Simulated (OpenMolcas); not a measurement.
Cm4+ in octahedral coordination: ligands and hosts compared

```yaml
Program: OpenMolcas
Method: CASSCF
Active_space: 6 electrons in 7 orbitals (5f)
Spin-orbit_coupling: RASSI with atomic mean-field integrals over the reference wave functions
```

Distances were set from a Shannon-type radius of the metal (high-spin where two are listed) plus a fixed donor radius (Br 1.91, H2O 1.36, Cl 1.76, F 1.31 Å), in hosts weighted 0.65 to 0.35 with the host's distance in the model lattice. Anionic complexes are neutralised by point charges, and hosts are embedded clusters. Ligand basis ANO-RCC-VDZP. States (labels of the rotation group of each site). Energies in cm-1 above the lowest state or level, χT in cm3 K/mol; under a threefold ground state the first gap can be a small split of the lowest multiplet, not the spin-orbit step.

```json
{"Ligand or host": "Cs2NaYBr6", "R (Å)": "2.762", "Metal basis": "ANO-RCC-VDZP", "Outer charge (e at Å behind ligand)": "", "Ground state": "7T1", "First state of that spin": "7T2 1745", "First gap with spin-orbit (degeneracies)": "2551 (1, 3)", "χT at 300 K": "0.201"}
{"Ligand or host": "H2O", "R (Å)": "2.21", "Metal basis": "ANO-RCC-VDZP", "Outer charge (e at Å behind ligand)": "", "Ground state": "7T1", "First state of that spin": "7T2 2979", "First gap with spin-orbit (degeneracies)": "2395 (1, 3)", "χT at 300 K": "0.229"}
{"Ligand or host": "Cs2NaYCl6", "R (Å)": "2.613", "Metal basis": "ANO-RCC-VDZP", "Outer charge (e at Å behind ligand)": "", "Ground state": "7T1", "First state of that spin": "7T2 1975", "First gap with spin-orbit (degeneracies)": "2538 (1, 3)", "χT at 300 K": "0.205"}
{"Ligand or host": "F", "R (Å)": "2.16", "Metal basis": "ANO-RCC-VDZP", "Outer charge (e at Å behind ligand)": "0.33 at 2.4", "Ground state": "7T1", "First state of that spin": "7T2 2819", "First gap with spin-orbit (degeneracies)": "2441 (1, 3)", "χT at 300 K": "0.222"}
{"Ligand or host": "Cs2ZrCl6", "R (Å)": "2.552", "Metal basis": "ANO-RCC-VDZP", "Outer charge (e at Å behind ligand)": "", "Ground state": "7T1", "First state of that spin": "7T2 2362", "First gap with spin-orbit (degeneracies)": "2478 (1, 3)", "χT at 300 K": "0.216"}
{"Ligand or host": "Cl", "R (Å)": "2.61", "Metal basis": "ANO-RCC-VDZP", "Outer charge (e at Å behind ligand)": "0.33 at 3.2", "Ground state": "7T1", "First state of that spin": "7T2 1879", "First gap with spin-orbit (degeneracies)": "2550 (1, 3)", "χT at 300 K": "0.202"}
{"Ligand or host": "Cs2NaYF6", "R (Å)": "2.166", "Metal basis": "ANO-RCC-VDZP", "Outer charge (e at Å behind ligand)": "", "Ground state": "7T1", "First state of that spin": "7T2 3079", "First gap with spin-orbit (degeneracies)": "2397 (1, 3)", "χT at 300 K": "0.230"}
{"Ligand or host": "Br", "R (Å)": "2.76", "Metal basis": "ANO-RCC-VDZP", "Outer charge (e at Å behind ligand)": "0.33 at 2.8", "Ground state": "7T1", "First state of that spin": "7T2 1660", "First gap with spin-orbit (degeneracies)": "2564 (1, 3)", "χT at 300 K": "0.199"}
```

The rows also differ in their outer charges, so part of each step comes from that.

High states are left out of the spin-orbit mixing, so the order of close 5f levels may be wrong. Without dynamic correlation the ligand-field splitting of an f shell can come out too small, at times by half. No measured value stands beside these numbers; the geometry was imposed, not optimised, and the real ion may take another.

Cost: 8 timed runs behind this (inputs of 7 to 19 atoms) took 2.5 to 5.8 min of wall time each (median 3.2 min), on one thread of various AMD EPYC and Arm Neoverse processors. Launch command: `OMP_NUM_THREADS=1 MOLCAS_MEM=2457 MOLCAS_PROJECT=a pymolcas a.inp > a.log`. The machines were shared with other jobs, which can slow a run.
